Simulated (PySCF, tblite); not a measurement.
Isomers of C3H11ClSi3. Method: GFN2-xTB as coded in tblite; computed harmonic values from a numerical Hessian at the method's own geometry, unscaled. The method is semi-empirical: single wavenumbers can be off by several per cent or more. Modes of hydrogen on silicon can be 10 to 20 % off. One conformer each.

Electronic energies: PBE0/pcSseg-1 single points on the GFN2-xTB geometries (PySCF, gas phase).

```
                        SMILES  electronic energy, lowest = 0 (kcal/mol)
[SiH3][C@@H]1CC[Si@H]1[SiH2]Cl                                      13.2
   C[Si@@H]1[SiH2]C[Si@@H]1CCl                                      21.7
      C=CC[SiH2][SiH2][SiH2]Cl                                      15.7
C[C@@H]1[SiH2]C[Si@H]1[SiH2]Cl                                       0.0
 C=C(C)[Si@@H](Cl)[SiH2][SiH3]                                      13.5
```

**Question.** How do GFN2-xTB zero-point energies change the relative energies?

**Answer.** 
```tsv
SMILES	ZPE (kcal/mol)	of it from modes above 1550 cm⁻¹	electronic (kcal/mol)	with ZPE, lowest = 0 (kcal/mol)	lowest mode (cm⁻¹)	rings
C[C@@H]1[SiH2]C[Si@H]1[SiH2]Cl	77.5	41.5	0.0	0.0	12	1
[SiH3][C@@H]1CC[Si@H]1[SiH2]Cl	76.4	40.3	13.2	12.1	11i	1
C=C(C)[Si@@H](Cl)[SiH2][SiH3]	74.7	43.0	13.5	10.7	10i	0
C=CC[SiH2][SiH2][SiH2]Cl	74.9	43.0	15.7	13.1	12	0
C[Si@@H]1[SiH2]C[Si@@H]1CCl	77.7	42.5	21.7	21.9	31	1
```

The zero-point energies span 3.0 kcal/mol, from `C=C(C)[Si@@H](Cl)[SiH2][SiH3]` to `C[Si@@H]1[SiH2]C[Si@@H]1CCl`. Slightly imaginary modes are left out of the zero-point energy: `[SiH3][C@@H]1CC[Si@H]1[SiH2]Cl` 10.5i cm⁻¹ and `C=C(C)[Si@@H](Cl)[SiH2][SiH3]` 9.8i cm⁻¹. The lowest isomer stays, but the order above it changes.

**Question.** And how do the electronic energies of GFN2-xTB itself compare?

**Answer.** `C[C@@H]1[SiH2]C[Si@H]1[SiH2]Cl` 5.2; `[SiH3][C@@H]1CC[Si@H]1[SiH2]Cl` 0.0; `C=C(C)[Si@@H](Cl)[SiH2][SiH3]` 10.5; `C=CC[SiH2][SiH2][SiH2]Cl` 11.6; `C[Si@@H]1[SiH2]C[Si@@H]1CCl` 47.2 kcal/mol, lowest = 0. Against the energies above, taken from the same isomer `C[C@@H]1[SiH2]C[Si@H]1[SiH2]Cl`, the largest difference is 20.3 kcal/mol.

Wall times with 18 atoms in the input: PBE0/pcSseg-1 NMR shielding in PySCF (5 runs), 63 to 85 s each. They ran on one thread of Arm Neoverse N1. The times give a sense of scale. The hosts were shared with other jobs.
